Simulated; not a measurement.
A set of 12 reactions (group exchange), with CCSD(T)/CBS values in kJ/mol:

| reaction | ΔE |
| --- | --- |
| `CNC(=O)[SiH2]Cl` + `C=C[SiH2]N` → `C=C[SiH2][SiH2]Cl` + `CNC(N)=O` | 44.7 |
| `C#C[SiH](Cl)OC` + CH₄ → `C#C[SiH](C)Cl` + CH₃OH | 107.6 |
| `CC[Se]B(O)O` + `BF` → `CC[Se]BF` + `OBO` | -26.9 |
| `[BH2][GeH2][Cl]` + `C1[O][GeH2][O]1` → `[BH2][GeH]1[O]C[O]1` + `[Cl][GeH3]` | 0.3 |
| `F[SiH2][SiH](Cl)Cl` + `O[SiH2]F` → `O[SiH](F)[SiH](Cl)Cl` + `F[SiH3]` | 1.8 |
| `N=CBO` + `COC` → `COCBC=N` + H₂O | 150.0 |
| `CN(C)[Si]N(C)C` + CH₃OH → `CN(C)[Si]O` + `CN(C)C` | -85.9 |
| `C#[C][GeH2][NH2]` + SiH₄ → `C#[C][GeH2][SiH3]` + NH₃ | -14.7 |
| `O[SiH2]C1=NC1` + `[CH3][AlH][OH]` → `[CH3][Al]([OH])[SiH2]O` + `C1=NC1` | 35.6 |
| `F[CH]([SiH3])[AlH][SiH3]` + `CCCl` → `[SiH3][AlH][CH2]CCl` + `FC[SiH3]` | 0.9 |
| `N[CH2][InH2]` + `C=C=CF` → `[InH3]` + `C=C=C(F)CN` | -10.3 |
| `O=C[SiH2][SiH2][AlH2]` + `BC` → `CB[SiH2][SiH2][AlH2]` + `C=O` | -11.3 |

Computed with an electronic-structure code on PBE0-D4/def2-TZVP structures; ΔE is electronic, products minus reactants. CBS: MP2 limit from def2 TZ/QZ plus the TZ coupled-cluster correction, frozen cores. This one scheme is used for every species. DFT in def2-TZVPP. B3LYP here is the variant with VWN-RPA as its local correlation; programs differ in this. def2 core potentials past Kr. For Ge, In, Se outer-core shells are correlated without core-valence functions, which leaves a few kJ/mol of doubt a bond. Scalar relativity is left out up to krypton. Each species was taken in one conformer, which may not be the lowest.

Q: Give the mean, mean absolute and largest difference (level minus CCSD(T)/CBS, kJ/mol) for: r2SCAN-D4, B3LYP-D4, ωB97X-V, ωB97M-V, B2PLYP, PBE, PBE0, B3LYP, CCSD/def2-TZVPP, CCSD(T)/def2-TZVPP, HF/def2-QZVPP, MP2/def2-QZVPP, SCS-MP2/def2-QZVPP, MP2/CBS(def2). (Estimate.)

A: Computed: 
```
             level  mean  mean absolute  largest
         r2SCAN-D4  -1.5            3.5     -8.9
          B3LYP-D4   0.4            3.1      5.8
           ωB97X-V  -1.1            3.0    -11.1
           ωB97M-V   0.2            2.5     -8.2
            B2PLYP   1.8            3.9     12.1
               PBE  -4.5            6.5    -16.0
              PBE0  -4.5            5.6    -20.0
             B3LYP   0.8            4.7     18.5
   CCSD/def2-TZVPP   0.1            2.7      6.5
CCSD(T)/def2-TZVPP   0.2            1.9      5.5
     HF/def2-QZVPP   3.1           10.6     25.9
    MP2/def2-QZVPP   2.4            3.2      9.6
SCS-MP2/def2-QZVPP   3.3            4.1     10.3
     MP2/CBS(def2)   2.2            2.9      9.2
```

The largest T1 diagnostic in the set is 0.016, for `O=C[SiH2][SiH2][AlH2]` (customary mark 0.02).

CCSD(T)/CBS is a level of theory with its own doubt, and the functionals carry their triple-zeta basis error, so these figures describe this set and don't rank the functionals.

Wall-clock times of runs on species here (3 to 19 atoms): PBE0-D4/def2-TZVPP single point (47 runs), 0.2 to 15 s each on 2 to 4 threads, plus one NVIDIA H100 GPU for 4 of the runs; r2SCAN-D4/def2-TZVPP single point (47 runs), 0.45 to 19 s each on 2 to 4 threads, plus one NVIDIA H100 GPU for 4 of the runs; B97M-V/def2-TZVPP single point (33 runs), 0.55 to 21 s each on 2 to 4 threads, plus one NVIDIA H100 GPU for 2 of the runs; CCSD(T)/def2-QZVPP single point (12 runs), 1.4 to 87 s each on 2 threads, plus one NVIDIA H100 GPU for 3 of the runs; MP2/def2-QZVPP single point (35 runs), 4.1 to 52 s each on 2 to 4 threads, plus one NVIDIA H100 GPU for 4 of the runs; PBE0-D4/def2-TZVP vibrational analysis (31 runs), 0.8 s to 5.3 min each on 2 to 4 threads. They ran on various AMD EPYC, Arm Neoverse and Intel Xeon processors (where recorded). Some hosts and some GPUs were shared, so the times are rough. The program was a development build.
